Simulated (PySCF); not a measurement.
CH5GaO2. Atoms are numbered in the order given.

```xyz
9

Ga     0.0025     0.0008     0.0018
C     -1.3708    -1.3965    -0.0568
H     -0.9732    -2.3050    -0.5346
H     -2.2324    -1.0368    -0.6371
H     -1.7050    -1.6590     0.9584
O     -0.2144     1.5268    -0.9069
H      0.5281     2.1367    -0.8045
O      1.5636    -0.0219     0.8942
H      1.7355    -0.8223     1.4053
```
Charge 0, spin multiplicity 1.

Geometry: B3LYP-D3(BJ)/def2-SVP. The structure was generated by enumeration; whether it is a known compound was not checked. The values are those of a single conformer.

These are PBE/def2-TZVP (PySCF) values and carry that method's errors.

ESP charges are fitted to the potential on shells at 1.4 to 2.0 van der Waals radii. Atomic charges (e):

```
atom    IAO  Löwdin  meta-Löwdin  Mulliken  ESP fit
----  -----  ------  -----------  --------  -------
Ga1     [?]    0.12         0.86      0.50     0.94
C2      [?]   -0.49        -0.57     -0.53    -0.78
H3     0.17    0.14         0.14      0.15     0.18
H4     0.17    0.14         0.15      0.16     0.22
H5     0.17    0.14         0.14      0.14     0.17
O6    -0.74   -0.18        -0.69     -0.51    -0.75
H7      [?]    0.17         0.34      0.31     0.41
O8    -0.74   -0.20        -0.69     -0.51    -0.77
H9      [?]    0.16         0.33      0.30     0.38
```

Problem. What belongs in the gaps? (The exact figures need the calculation; the answer reports its results.)

Solution. 
- Ga1, IAO: 1.00
- C2, IAO: -0.74
- H7, IAO: 0.35
- H9, IAO: 0.35
